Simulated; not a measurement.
Geometry optimisation, RKS r2SCAN/def2-SVP.

Input file:

```yaml
crystal:
  periodic: [false, false, false]
  atoms:
    - { symbol: In, position_ang: [-1.345801, -0.382276, 0.576134] }
    - { symbol: H, position_ang: [0.611, -1.75774, -1.288979] }
    - { symbol: O, position_ang: [0.24883, 1.86093, 0.424268] }
    - { symbol: C, position_ang: [0.427712, 0.787417, -0.153383] }
    - { symbol: H, position_ang: [1.035843, -1.199669, -1.315871] }
    - { symbol: Cl, position_ang: [-2.329303, 0.05426, 2.723411] }
    - { symbol: H, position_ang: [1.07064, -0.02569, 0.291793] }
    - { symbol: H, position_ang: [0.281179, 0.662768, -1.257474] }
basis:
  gaussian: { orbitals: def2-SVP }
hamiltonian:
  xc: r2scan
relax:
  f_tol: 0.03
  max_steps: 50
output:
  orbitals: {}
```

Launched with:

```bash
$ dft run input.yaml --threads 2 --pin off --max-ram 3072MiB --backend cpu --events-out ev --progress --plain --runs-dir out
```

Task: Where does it end, and by what steps?

Result: It did not converge within its limit. After 49 steps the energy has fallen by 1.276 eV; O3 moved furthest, 2.02 Å. Parted: In1–C4.

```tsv
step	energy less start (eV)	largest force component (eV/Å)	accepted
0	0.0000	1.989	yes
2	-0.5894	1.193	yes
4	-0.6131	2.102	no
6	-0.7646	0.263	yes
8	-0.7997	1.024	yes
10	-0.4767	3.257	no
12	-0.8752	0.397	yes
14	-0.9368	0.840	yes
16	-1.0117	0.510	yes
18	-1.0185	0.492	yes
20	-1.0460	0.267	yes
22	-1.0564	0.395	yes
24	-1.0596	0.513	yes
26	-1.0679	0.331	yes
28	-1.0807	0.146	yes
30	-1.0985	0.624	yes
32	-0.9278	2.504	no
34	-1.1145	0.718	no
36	-1.1389	0.441	yes
38	-1.1705	0.340	yes
40	-1.1930	0.906	yes
42	-1.2328	0.375	yes
44	-1.2624	0.247	yes
46	-1.2691	0.307	yes
48	-1.2756	0.138	yes
49	-1.2338	1.012	no
```

```xyz
8
Properties=species:S:1:pos:R:3
In -2.105 -1.049 0.894
H 0.857 -1.916 -1.103
O -0.654 0.475 -0.727
C 0.186 1.249 -0.326
H 1.511 -2.295 -1.091
Cl -0.955 0.298 2.641
H 0.428 1.334 0.760
H 0.732 1.905 -1.048
```

Time of the run: 2.4 min on 2 threads of Arm Neoverse V2, on a shared host, peak memory 0.17 GiB.
